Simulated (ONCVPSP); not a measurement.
## An odd input for ONCVPSP 4.0.1 (actinium)

Command:

```bash
oncvpsp.x < Ac.dat > Ac.out
```

Input:

```
# ATOM AND REFERENCE CONFIGURATION
# atsym  z   nc   nv     iexc    psfile
  Ac 89.00   13    4        3      upf
#
#   n    l    f
    1    0    2.00
    2    0    2.00
    2    1    6.00
    3    0    2.00
    3    1    6.00
    3    2   10.00
    4    0    2.00
    4    1    6.00
    4    2   10.00
    4    3   14.00
    5    0    2.00
    5    1    6.00
    5    2   10.00
    6    0    2.00
    6    1    6.00
    6    2    1.00
    7    0    0.00
#
# PSEUDOPOTENTIAL AND OPTIMIZATION
# lmax
    3
#
#   l,   rc,      ep,       ncon, nbas, qcut
    0    2.55    0.00    3    7    4.30
    1    2.45    0.00    3    7    4.40
    2    3.95    0.00    4    8    4.10
    3    3.75    0.03    3    6    2.60
#
# LOCAL POTENTIAL
# lloc, lpopt,  rc(5),   dvloc0
    4    5    1.80    0.00
#
# VANDERBILT-KLEINMAN-BYLANDER PROJECTORs
# l, nproj, debl
    0    3    3.30
    1    2    2.70
    2    1    0.60
    3    2    1.50
#
# MODEL CORE CHARGE
# icmod, fcfact, rcfact
    0    0.00    0.00
#
# LOG DERIVATIVE ANALYSIS
# epsh1, epsh2, depsh
   -3.00    5.00    0.02
#
# OUTPUT GRID
# rlmax, drl
    6.00    0.01
#
# TEST CONFIGURATIONS
# ncnf
    4
# nvcnf
#   n    l    f
    4
    6    0    2.00
    6    1    6.00
    6    2    1.00
    7    0    1.00
#
    4
    6    0    2.00
    6    1    6.00
    6    2    1.00
    7    0    0.00
#
    4
    6    0    2.00
    6    1    6.00
    6    2    0.00
    7    0    0.00
#
    4
    6    0    2.00
    6    1    6.00
    6    2    1.00
    7    0    1.50
#
```

This is an input that runs to its end, with one change: occupation of the last valence shell set to 0.00. The unchanged file is no sound one. Note: no bound ghost flagged; GHOST(+) flagged for s at 103.0 eV, p at 113.3 eV.

**Question.** How does the run end?

**Answer.** The program refuses the input: "test_data: f <= 0.0, reference configuration line 17".

```
ONCVPSP  (Optimized Norm-Conservinng Vanderbilt PSeudopotential)
scalar-relativistic version 4.0.1

test_data: f <= 0.0, reference configuration line  17
ERROR: test_data found   1 ERROR; stopping
```
